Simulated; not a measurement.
Charge is removed step by step from the 5s down level of Tm, starting from [Kr] 4d10 4f13 5s(up 1, down 1) 5p6 6s2. Code: a radial shooting solver on a logarithmic mesh with Libxc functionals. Model: scalar-relativistic Kohn-Sham, PBE, spin-polarised, spherical densities, point nucleus; open shells are filled with parallel spins first (spin-orbit coupling, left out, can overturn this in heavy ions). At the starting occupation the eigenvalue is -53.165 eV. Estimate the energy to remove one whole electron from this level, the eigenvalue at the end, and how far E(n) bends from a straight line.

Answer. Delta-SCF 58.999 eV; final eigenvalue -65.270 eV; the deviation from the straight line is -1.518 eV at 0.5 electron removed, the largest on the grid computed. Slater's transition state (half an electron removed) gives 58.966 eV. Integrating minus the eigenvalue over the occupation (Janak's theorem) gives 59.049 eV. In this scalar-relativistic scheme the density is built from large components alone, so the theorem holds only approximately. The mean slope of the eigenvalue, de/dn, is 12.1 eV per electron.

Timing: 5 timed runs behind this took 0.31 to 0.64 s of wall time each (median 0.33 s), on one thread (processor not recorded).
